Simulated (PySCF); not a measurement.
Computed Raman spectrum (relative Raman activity) of a molecule C3H4BFO2. Coordinates come from a PBE0-D3(BJ)/def2-SVP optimisation. The values are those of a single conformer. Computed with PySCF 2.14.0 with PBE0-D3(BJ)/def2-SVP. No scaling factor is applied to the harmonic values.

```tsv
ν (cm⁻¹)	relative intensity
355	2.7
572	3.3
765	4.7
876	4.5
989	5.9
1071	4.3
1205	7.3
1312	4.6
1338	6.3
1401	6.0
1490	3.8
1506	5.4
1678	16
3014	96
3177	93
3205	96
3251	100
```

### Question
Which structure fits?
(A) FB1C=COCO1
(B) C=C=COB(O)F
(C) OB1CO/C1=C\F
(D) O=C1CB(O)[C@@H]1F

### Answer
A, FB1C=COCO1
